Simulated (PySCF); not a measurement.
B(F)3(NH3) (BF3H3N), SMILES FB(F)F.N (of its parts, which are bonded in the computed structure), neutral, multiplicity 1.

Geometry: PBE0-D3(BJ)/def2-SVP. The isomer is the one that the SMILES or the coordinates give; other isomers of the formula were not compared.

Two levels are set side by side: PBE/def2-TZVP (PySCF) and CAM-B3LYP/def2-TZVP (PySCF). Same geometry, gas phase. Differences are taken from unrounded values.

```
quantity                     CAM-B3LYP    PBE  PBE minus CAM-B3LYP
---------------------------  ---------  -----  -------------------
orbital gap (eV)                 12.34   7.05                -5.29
highest occupied level (eV)     -11.82  -8.07                 3.75
lowest empty level (eV)           0.52  -1.03                -1.54
dipole moment (D)                 6.15   5.99                -0.17
mean polarisability (bohr³)       25.1   26.7                  1.7
```

PBE's occupied levels lie high since its potential decays too fast outside the molecule; exact exchange lowers them and widens the gap. PBE's more diffuse valence density responds more strongly to a field. Differences between two approximate levels are no errors against the true value.

Rough cost on one machine, each run with all the roots and properties that it gave: CAM-B3LYP against PBE within a factor of 2.
